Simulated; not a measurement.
Reactions of B3F2H3 (`BB(F)BF`).

Isolated molecules relaxed with PBE0-D4/def2-TZVP; ΔE leaves out vibrations. CBS: MP2 limit from def2 TZ/QZ plus the TZ coupled-cluster correction, frozen cores. This one scheme is used for every species, atoms too. DFT in def2-TZVPP. Open shells (•) are unrestricted, without spin–orbit coupling. Spin–orbit coupling would lower the free atoms: a little for B, F. def2 core potentials past Kr. For Sn outer-core shells are correlated without core-valence functions, so the limit isn't a true one: a few kJ/mol of doubt a bond, and 10 to 20 or more in all where bonds break to atoms. One conformer a species, not always the lowest.

| reaction | MP2/CBS(def2) (kcal/mol) | PBE-D4 (kcal/mol) | CCSD(T)/CBS(def2) (kcal/mol) |
| --- | --- | --- | --- |
| `BB(F)BF` + `SBS` → `BSBS` + `FBBF` | -26.9 | -22.5 | -24.7 |
| `BB(F)BF` + `[OH][SnH2][F]` → `FBB(F)F` + `[BH2][SnH2][OH]` | -26.5 | -23.5 | -25.8 |
| `BB(F)BF` + `C=CC(=C)F` → `B/C=C(\F)C=C` + `FBBF` | -16.4 | -13.5 | -14.2 |
| `BB(F)BF` + `C[SiH](O)F` → `BO[SiH](C)F` + `FBBF` | -39.7 | -35.0 | -38.4 |
| `BB(F)BF` → 3 B• + 2 F• + 3 H• | 748.4 | 749.7 | 725.1 |
| `BB(F)BF` + H–F → `FBB(F)F` + BH₃ | -44.0 | -39.7 | -42.9 |
| `BB(F)BF` + `BC` → `BCB(B)F` + `BF` | -16.4 | -12.6 | -14.6 |
| `BB(F)BF` + H₂ → `FBBF` + BH₃ | -9.5 | -4.4 | -9.0 |
| `BB(F)BF` + `FCCCl` → `BCCCl` + `FBB(F)F` | -69.4 | -62.1 | -66.0 |
| `BB(F)BF` + CH₃NH₂ → `BNC` + `FBBF` | -45.1 | -42.0 | -43.4 |

Largest T1 diagnostic: 0.015, for `BSBS`.

Wall times of runs on species here (2 to 12 atoms): PBE-D4/def2-TZVPP single point (21 runs), 0.1 to 7.5 s each; PBE0-D4/def2-TZVPP single point (21 runs), 0.05 to 4 s each; PBE0-D4/def2-TZVP relaxation (21 runs), 0.15 to 91 s each; PBE0-D4/def2-TZVP vibrational analysis (18 runs), 0.15 s to 3.6 min each. They ran on 2 to 4 threads of various AMD EPYC, Arm Neoverse and Intel Xeon processors (where recorded). Some hosts were shared with other jobs. The program was a development build.
